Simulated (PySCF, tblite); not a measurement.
C7H14N2.
Numbering: `[CH2:1]=[CH:2][N:3]([CH3:4])[N:5]([CH3:6])[CH:7]1[CH2:8][CH2:9]1` (hydrogens: H10, H11 on C1; H12 on C2; H13, H14, H15 on C4; H16, H17, H18 on C6; H19 on C7; H20, H21 on C8; H22, H23 on C9)

Structure optimised with GFN2-xTB, isolated species.

Task: List the bond lengths, angles and torsions at this level.

Result: 
| bond | length (pm) | order |
| --- | --- | --- |
| C1=C2 | 132.9 | double |
| C2–N3 | 137.6 | single |
| N3–C4 | 144.6 | single |
| N3–N5 | 140.4 | single |
| N5–C6 | 144.9 | single |
| N5–C7 | 143.6 | single |
| C7–C8, C7–C9 | 149.9 | single |
| C8–C9 | 149.8 | single |
| C1–H10 | 107.4 | single |
| C1–H11 | 107.4 | single |
| C2–H12 | 108.1 | single |
| C4–H13, C4–H14, C4–H15 | 109.2 | single |
| C6–H16, C6–H18 | 108.8 | single |
| C6–H17 | 110.0 | single |
| C7–H19 | 109.3 | single |
| C8–H20, C9–H23 | 108.0 | single |
| C8–H21, C9–H22 | 107.9 | single |

Bonds in one row agree within 1 pm and their mean is given. Orders are formal, as drawn. A selection of angles:
| angle | degrees |
| --- | --- |
| C1–C2–N3 | 127.1 |
| C2–N3–C4 | 119.4 |
| C2–N3–N5 | 114.7 |
| C4–N3–N5 | 118.9 |
| N3–N5–C6 | 112.5 |
| N3–N5–C7 | 114.6 |
| C6–N5–C7 | 112.7 |
| N5–C7–C8 | 117.9 |
| C8–C7–C9 | 59.9 |
| C7–C8–C9 | 60.2 |

Torsions: C1–C2–N3–C4 -10° (synperiplanar); C2–N3–N5–C6 -131° (anticlinal); N3–N5–C7–C8 -66° (synclinal); N5–C7–C8–C9 -107° (anticlinal); N5–C7–C9–C8 108° (anticlinal). The mirror-image conformer, all signs reversed, is as good.

The 4 C–N bonds span 1.376 Å (C2–N3, drawn single) to 1.449 Å (N5–C6, drawn single), a spread of 0.073 Å. The 3-membered ring C7–C8–C9 has internal angles of 59.9° to 60.2°. N5 (hydrazine nitrogen) is pyramidal (angles 114.6°, 112.7° and 112.5°, sum 339.8°, 0.38 Å off the plane of its three neighbours). N3 (hydrazine nitrogen) has angles 119.4°, 118.9° and 114.7°, sum 353.1°, 0.22 Å off the plane of its three neighbours. The 4 C–C bonds span 1.329 Å (C1=C2, drawn double) to 1.501 Å (C7–C9, drawn single), a spread of 0.172 Å. Of the pairs four or more bonds apart, C4···H11 is among the closest relative to their van der Waals radii: 2.67 Å, 92 % of the sum of Bondi's values.

Point group: C1 (no symmetry element, even within 0.4 Å). Its GFN2-xTB frequencies are all real (lowest 60 cm⁻¹). One conformer, not necessarily the lowest. 3 starts were optimised and ended at 0.00, 0.15 and 3.30 kcal/mol (GFN2-xTB); the lowest of these is shown.

The numbers are calculated, not measured.

One of the runs behind this, the PBE0/pcSseg-1 NMR shielding run (23 atoms in its input), needed 2 min (wall time) on one thread (processor not recorded).
